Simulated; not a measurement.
# Molecular dynamics of ClGaH6Si

Input file:

```yaml
crystal:
  periodic: [false, false, false]
  atoms:
    - { symbol: Ga, position_ang: [-0.118251, -0.276386, -0.013707] }
    - { symbol: Cl, position_ang: [0.326335, 0.5542, 2.364935] }
    - { symbol: H, position_ang: [1.180903, 0.077927, -0.820481] }
    - { symbol: H, position_ang: [-1.636398, 0.028004, -0.269786] }
    - { symbol: Si, position_ang: [0.134541, -2.68557, 0.953127] }
    - { symbol: H, position_ang: [-0.255464, -3.314172, -0.362291] }
    - { symbol: H, position_ang: [1.524634, -3.138033, 1.290486] }
    - { symbol: H, position_ang: [-0.825643, -3.181559, 1.995003] }
    - { symbol: H, position_ang: [0.234743, -0.887811, 1.768014] }
basis:
  gaussian: { orbitals: def2-SVP }
hamiltonian:
  xc: blyp
md:
  timestep: 0.5
  n_steps: 200
  ensemble: nve
  temperature: 100.0
  initial_velocities: maxwell_boltzmann
  seed: 4996
```

Launched with:

```bash
$ dft run input.yaml --threads 2 --pin off --max-ram 3072MiB --backend cpu --events-out ev --progress --plain --runs-dir out
```

It starts at the highest image of a converged band, a first-order saddle point between two minima.

Output, in part (one step line in 3, the closing report, with atoms numbered from 0):

```
md step     0: t =     0.00 fs  T =   100.0 K  F+E_penalty+E_count = -72863.03235142 eV  E_kin = 0.090482 eV  conserved = -72862.94186942 eV  (24 SCF iters)
md step     3: t =     1.50 fs  T =    92.9 K  F+E_penalty+E_count = -72863.02588202 eV  E_kin = 0.084046 eV  conserved = -72862.94183615 eV  (30 SCF iters)
md step     6: t =     3.00 fs  T =    76.1 K  F+E_penalty+E_count = -72863.01063066 eV  E_kin = 0.068861 eV  conserved = -72862.94176945 eV  (30 SCF iters)
md step     9: t =     4.50 fs  T =    59.3 K  F+E_penalty+E_count = -72862.99539937 eV  E_kin = 0.053664 eV  conserved = -72862.94173518 eV  (30 SCF iters)
md step    12: t =     6.00 fs  T =    47.8 K  F+E_penalty+E_count = -72862.98499267 eV  E_kin = 0.043243 eV  conserved = -72862.94174970 eV  (30 SCF iters)
md step    15: t =     7.50 fs  T =    40.0 K  F+E_penalty+E_count = -72862.97797001 eV  E_kin = 0.036204 eV  conserved = -72862.94176628 eV  (29 SCF iters)
md step    18: t =     9.00 fs  T =    33.9 K  F+E_penalty+E_count = -72862.97238399 eV  E_kin = 0.030635 eV  conserved = -72862.94174907 eV  (29 SCF iters)
md step    21: t =    10.50 fs  T =    31.9 K  F+E_penalty+E_count = -72862.97057838 eV  E_kin = 0.028866 eV  conserved = -72862.94171275 eV  (22 SCF iters)
md step    24: t =    12.00 fs  T =    39.1 K  F+E_penalty+E_count = -72862.97708752 eV  E_kin = 0.035384 eV  conserved = -72862.94170338 eV  (21 SCF iters)
md step    27: t =    13.50 fs  T =    56.7 K  F+E_penalty+E_count = -72862.99300558 eV  E_kin = 0.051266 eV  conserved = -72862.94173966 eV  (21 SCF iters)
md step    30: t =    15.00 fs  T =    79.2 K  F+E_penalty+E_count = -72863.01343535 eV  E_kin = 0.071639 eV  conserved = -72862.94179616 eV  (28 SCF iters)
md step    33: t =    16.50 fs  T =    98.3 K  F+E_penalty+E_count = -72863.03074135 eV  E_kin = 0.088912 eV  conserved = -72862.94182969 eV  (29 SCF iters)
md step    36: t =    18.00 fs  T =   109.0 K  F+E_penalty+E_count = -72863.04046425 eV  E_kin = 0.098646 eV  conserved = -72862.94181784 eV  (29 SCF iters)
md step    39: t =    19.50 fs  T =   113.1 K  F+E_penalty+E_count = -72863.04412710 eV  E_kin = 0.102345 eV  conserved = -72862.94178260 eV  (28 SCF iters)
md step    42: t =    21.00 fs  T =   115.6 K  F+E_penalty+E_count = -72863.04638510 eV  E_kin = 0.104621 eV  conserved = -72862.94176431 eV  (27 SCF iters)
md step    45: t =    22.50 fs  T =   119.4 K  F+E_penalty+E_count = -72863.04982050 eV  E_kin = 0.108043 eV  conserved = -72862.94177778 eV  (28 SCF iters)
md step    48: t =    24.00 fs  T =   122.9 K  F+E_penalty+E_count = -72863.05296325 eV  E_kin = 0.111163 eV  conserved = -72862.94179984 eV  (28 SCF iters)
md step    51: t =    25.50 fs  T =   123.5 K  F+E_penalty+E_count = -72863.05350511 eV  E_kin = 0.111713 eV  conserved = -72862.94179192 eV  (28 SCF iters)
md step    54: t =    27.00 fs  T =   123.0 K  F+E_penalty+E_count = -72863.05307876 eV  E_kin = 0.111333 eV  conserved = -72862.94174563 eV  (27 SCF iters)
md step    57: t =    28.50 fs  T =   128.7 K  F+E_penalty+E_count = -72863.05818123 eV  E_kin = 0.116482 eV  conserved = -72862.94169912 eV  (27 SCF iters)
md step    60: t =    30.00 fs  T =   147.2 K  F+E_penalty+E_count = -72863.07489244 eV  E_kin = 0.133184 eV  conserved = -72862.94170820 eV  (27 SCF iters)
md step    63: t =    31.50 fs  T =   177.0 K  F+E_penalty+E_count = -72863.10193165 eV  E_kin = 0.160164 eV  conserved = -72862.94176727 eV  (27 SCF iters)
md step    66: t =    33.00 fs  T =   209.5 K  F+E_penalty+E_count = -72863.13136952 eV  E_kin = 0.189555 eV  conserved = -72862.94181452 eV  (28 SCF iters)
md step    69: t =    34.50 fs  T =   237.5 K  F+E_penalty+E_count = -72863.15671419 eV  E_kin = 0.214899 eV  conserved = -72862.94181524 eV  (28 SCF iters)
md step    72: t =    36.00 fs  T =   260.6 K  F+E_penalty+E_count = -72863.17755447 eV  E_kin = 0.235761 eV  conserved = -72862.94179311 eV  (26 SCF iters)
md step    75: t =    37.50 fs  T =   281.7 K  F+E_penalty+E_count = -72863.19668029 eV  E_kin = 0.254891 eV  conserved = -72862.94178966 eV  (26 SCF iters)
md step    78: t =    39.00 fs  T =   301.5 K  F+E_penalty+E_count = -72863.21466347 eV  E_kin = 0.272846 eV  conserved = -72862.94181703 eV  (25 SCF iters)
md step    81: t =    40.50 fs  T =   317.2 K  F+E_penalty+E_count = -72863.22879862 eV  E_kin = 0.286984 eV  conserved = -72862.94181412 eV  (28 SCF iters)
md step    84: t =    42.00 fs  T =   330.0 K  F+E_penalty+E_count = -72863.24030148 eV  E_kin = 0.298551 eV  conserved = -72862.94175058 eV  (27 SCF iters)
md step    87: t =    43.50 fs  T =   348.0 K  F+E_penalty+E_count = -72863.25665618 eV  E_kin = 0.314905 eV  conserved = -72862.94175120 eV  (28 SCF iters)
md step    90: t =    45.00 fs  T =   371.0 K  F+E_penalty+E_count = -72863.27755283 eV  E_kin = 0.335721 eV  conserved = -72862.94183171 eV  (28 SCF iters)
md step    93: t =    46.50 fs  T =   389.5 K  F+E_penalty+E_count = -72863.29429238 eV  E_kin = 0.352465 eV  conserved = -72862.94182738 eV  (27 SCF iters)
md step    96: t =    48.00 fs  T =   405.3 K  F+E_penalty+E_count = -72863.30848161 eV  E_kin = 0.366732 eV  conserved = -72862.94174929 eV  (27 SCF iters)
md step    99: t =    49.50 fs  T =   429.6 K  F+E_penalty+E_count = -72863.33046370 eV  E_kin = 0.388715 eV  conserved = -72862.94174838 eV  (26 SCF iters)
md step   102: t =    51.00 fs  T =   462.9 K  F+E_penalty+E_count = -72863.36072339 eV  E_kin = 0.418874 eV  conserved = -72862.94184907 eV  (26 SCF iters)
md step   105: t =    52.50 fs  T =   490.8 K  F+E_penalty+E_count = -72863.38598858 eV  E_kin = 0.444071 eV  conserved = -72862.94191764 eV  (27 SCF iters)
md step   108: t =    54.00 fs  T =   502.3 K  F+E_penalty+E_count = -72863.39633727 eV  E_kin = 0.454470 eV  conserved = -72862.94186709 eV  (28 SCF iters)
md step   111: t =    55.50 fs  T =   501.9 K  F+E_penalty+E_count = -72863.39593279 eV  E_kin = 0.454101 eV  conserved = -72862.94183140 eV  (27 SCF iters)
md step   114: t =    57.00 fs  T =   494.1 K  F+E_penalty+E_count = -72863.38894028 eV  E_kin = 0.447070 eV  conserved = -72862.94187064 eV  (28 SCF iters)
md step   117: t =    58.50 fs  T =   476.2 K  F+E_penalty+E_count = -72863.37277290 eV  E_kin = 0.430907 eV  conserved = -72862.94186557 eV  (28 SCF iters)
md step   120: t =    60.00 fs  T =   450.9 K  F+E_penalty+E_count = -72863.34983084 eV  E_kin = 0.408014 eV  conserved = -72862.94181702 eV  (27 SCF iters)
md step   123: t =    61.50 fs  T =   425.8 K  F+E_penalty+E_count = -72863.32708788 eV  E_kin = 0.385279 eV  conserved = -72862.94180852 eV  (28 SCF iters)
md step   126: t =    63.00 fs  T =   402.0 K  F+E_penalty+E_count = -72863.30559205 eV  E_kin = 0.363754 eV  conserved = -72862.94183756 eV  (28 SCF iters)
md step   129: t =    64.50 fs  T =   375.0 K  F+E_penalty+E_count = -72863.28110495 eV  E_kin = 0.339301 eV  conserved = -72862.94180430 eV  (27 SCF iters)
md step   132: t =    66.00 fs  T =   348.3 K  F+E_penalty+E_count = -72863.25685521 eV  E_kin = 0.315158 eV  conserved = -72862.94169700 eV  (27 SCF iters)
md step   135: t =    67.50 fs  T =   334.4 K  F+E_penalty+E_count = -72863.24425690 eV  E_kin = 0.302556 eV  conserved = -72862.94170077 eV  (26 SCF iters)
md step   138: t =    69.00 fs  T =   332.2 K  F+E_penalty+E_count = -72863.24242375 eV  E_kin = 0.300604 eV  conserved = -72862.94181970 eV  (28 SCF iters)
md step   141: t =    70.50 fs  T =   327.2 K  F+E_penalty+E_count = -72863.23794075 eV  E_kin = 0.296101 eV  conserved = -72862.94183927 eV  (27 SCF iters)
md step   144: t =    72.00 fs  T =   317.4 K  F+E_penalty+E_count = -72863.22898077 eV  E_kin = 0.287225 eV  conserved = -72862.94175601 eV  (27 SCF iters)
md step   147: t =    73.50 fs  T =   314.3 K  F+E_penalty+E_count = -72863.22611281 eV  E_kin = 0.284384 eV  conserved = -72862.94172858 eV  (27 SCF iters)
md step   150: t =    75.00 fs  T =   321.5 K  F+E_penalty+E_count = -72863.23267012 eV  E_kin = 0.290865 eV  conserved = -72862.94180497 eV  (28 SCF iters)
md step   153: t =    76.50 fs  T =   328.3 K  F+E_penalty+E_count = -72863.23893196 eV  E_kin = 0.297076 eV  conserved = -72862.94185614 eV  (27 SCF iters)
md step   156: t =    78.00 fs  T =   327.6 K  F+E_penalty+E_count = -72863.23825870 eV  E_kin = 0.296452 eV  conserved = -72862.94180643 eV  (27 SCF iters)
md step   159: t =    79.50 fs  T =   324.7 K  F+E_penalty+E_count = -72863.23558599 eV  E_kin = 0.293787 eV  conserved = -72862.94179911 eV  (27 SCF iters)
md step   162: t =    81.00 fs  T =   320.7 K  F+E_penalty+E_count = -72863.23197524 eV  E_kin = 0.290140 eV  conserved = -72862.94183511 eV  (27 SCF iters)
md step   165: t =    82.50 fs  T =   312.2 K  F+E_penalty+E_count = -72863.22425101 eV  E_kin = 0.282466 eV  conserved = -72862.94178468 eV  (27 SCF iters)
md step   168: t =    84.00 fs  T =   306.2 K  F+E_penalty+E_count = -72863.21876119 eV  E_kin = 0.277036 eV  conserved = -72862.94172512 eV  (27 SCF iters)
md step   171: t =    85.50 fs  T =   310.4 K  F+E_penalty+E_count = -72863.22266356 eV  E_kin = 0.280893 eV  conserved = -72862.94177095 eV  (27 SCF iters)
md step   174: t =    87.00 fs  T =   318.6 K  F+E_penalty+E_count = -72863.23010394 eV  E_kin = 0.288241 eV  conserved = -72862.94186325 eV  (25 SCF iters)
md step   177: t =    88.50 fs  T =   318.4 K  F+E_penalty+E_count = -72863.22994350 eV  E_kin = 0.288101 eV  conserved = -72862.94184252 eV  (28 SCF iters)
md step   180: t =    90.00 fs  T =   313.2 K  F+E_penalty+E_count = -72863.22510232 eV  E_kin = 0.283368 eV  conserved = -72862.94173466 eV  (28 SCF iters)
md step   183: t =    91.50 fs  T =   316.7 K  F+E_penalty+E_count = -72863.22826875 eV  E_kin = 0.286516 eV  conserved = -72862.94175290 eV  (28 SCF iters)
md step   186: t =    93.00 fs  T =   326.8 K  F+E_penalty+E_count = -72863.23757047 eV  E_kin = 0.295732 eV  conserved = -72862.94183834 eV  (27 SCF iters)
md step   189: t =    94.50 fs  T =   332.3 K  F+E_penalty+E_count = -72863.24253105 eV  E_kin = 0.300706 eV  conserved = -72862.94182472 eV  (27 SCF iters)
md step   192: t =    96.00 fs  T =   333.7 K  F+E_penalty+E_count = -72863.24368811 eV  E_kin = 0.301909 eV  conserved = -72862.94177909 eV  (27 SCF iters)
md step   195: t =    97.50 fs  T =   336.2 K  F+E_penalty+E_count = -72863.24598741 eV  E_kin = 0.304181 eV  conserved = -72862.94180663 eV  (27 SCF iters)
md step   198: t =    99.00 fs  T =   336.0 K  F+E_penalty+E_count = -72863.24586648 eV  E_kin = 0.304007 eV  conserved = -72862.94185938 eV  (27 SCF iters)
md step   200: t =   100.00 fs  T =   330.7 K  F+E_penalty+E_count = -72863.24109210 eV  E_kin = 0.299253 eV  conserved = -72862.94183946 eV  (25 SCF iters)
Total energy: -72863.24148260 eV, -2677.6747360065 hartree
Atom 0 at    -0.157560    -0.449719    -0.162090 Å, force    -0.258135     0.494429     0.320210 eV/Å
Atom 1 at     0.426478     0.830435     2.776665 Å, force    -0.057141     0.314580    -0.177402 eV/Å
Atom 2 at     1.117734     0.257178    -0.773314 Å, force     0.129927     0.019187    -0.093354 eV/Å
Atom 3 at    -1.533383     0.391766    -0.258999 Å, force     0.206748    -0.268484    -0.005658 eV/Å
Atom 4 at     0.083810    -2.666627     0.737077 Å, force     0.133937    -0.492081    -0.361512 eV/Å
Atom 5 at     0.462140    -3.422321    -0.524119 Å, force    -0.173041    -0.129506     0.079320 eV/Å
Atom 6 at     1.230337    -2.979228     1.653388 Å, force     0.068480     0.259223     0.128646 eV/Å
Atom 7 at    -1.129586    -3.312050     1.339060 Å, force    -0.090918     0.022438    -0.028195 eV/Å
Atom 8 at     0.686125     0.395795     3.968131 Å, force     0.040144    -0.219785     0.137943 eV/Å
Dipole moment:     0.060101     0.057048     0.440165 e Å
```

All steps were run. The conserved energy stayed within 0.022 meV per atom of its start (net change 0.0033 meV per atom), so the integration is sound. The kinetic energy rose, since the run started high on the potential surface and went downhill. It ends in pieces (ClH + GaH5Si), so much of that is their flight and rotation, not heat. A run of 0.1 ps of so small a system gives no equilibrium averages. The orbitals stay closed-shell, which can raise the energy where a bond breaks towards radicals; this wasn't checked here.

Between its relaxed ends the band would form Ga1–Si5, Cl2–H9 and break Ga1–Cl2, Si5–H9. These pairs go: Ga1–Si5 2.61 → 2.40 Å, Cl2–H9 1.56 → 1.29 Å, Ga1–Cl2 2.56 → 3.26 Å, Si5–H9 1.98 → 4.49 Å. In the last frame they stand as after the step (other bonds may differ from the relaxed reactants and products). It ends as ClH + GaH5Si. Pairs count as bonded within 1.25 times the sum of covalent radii (0.12 Å more for H–H).

Last frame:

```xyz
9
Properties=species:S:1:pos:R:3
Ga -0.158 -0.450 -0.162
Cl 0.426 0.830 2.777
H 1.118 0.257 -0.773
H -1.533 0.392 -0.259
Si 0.084 -2.667 0.737
H 0.462 -3.422 -0.524
H 1.230 -2.979 1.653
H -1.130 -3.312 1.339
H 0.686 0.396 3.968
```

Time of the run: 3.9 min on 2 threads of Intel(R) Xeon(R) Platinum 8488C (Sapphire Rapids) (shared host), peak memory 0.16 GiB.
